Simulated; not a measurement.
Molecule: CaCl2 (charge 0, triplet). 
Structure (B3LYP-D3(BJ)/def2-TZVP minimum search):
```xyz
3

Ca     0.0888    -1.4184    -0.2058
Cl     0.9108     1.0270    -0.7913
Cl    -1.0152     0.6418     1.0334
```
Charge 0, spin multiplicity 3.

Basis-set convergence of Hartree-Fock and CCSD correlation energies (hartree) with the program. Frozen core in correlated methods unless marked; unrestricted references for open shells; no spin-orbit coupling. The frozen core is the preceding noble-gas configuration, with the filled d and f shells of earlier blocks. The outer core of K, Ca and their heavier congeners is not correlated, a term that matters for these elements. No relativistic terms.

```tsv
basis	functions	E(HF)	E(corr, CCSD)
def2-SVP	60	-1595.44213	-0.29583
def2-TZVPP	120	[?]	[?]
```

Some entries are withheld; supply them.


- def2-TZVPP, E(HF): -1595.83673
- def2-TZVPP, E(corr, CCSD): -0.42228
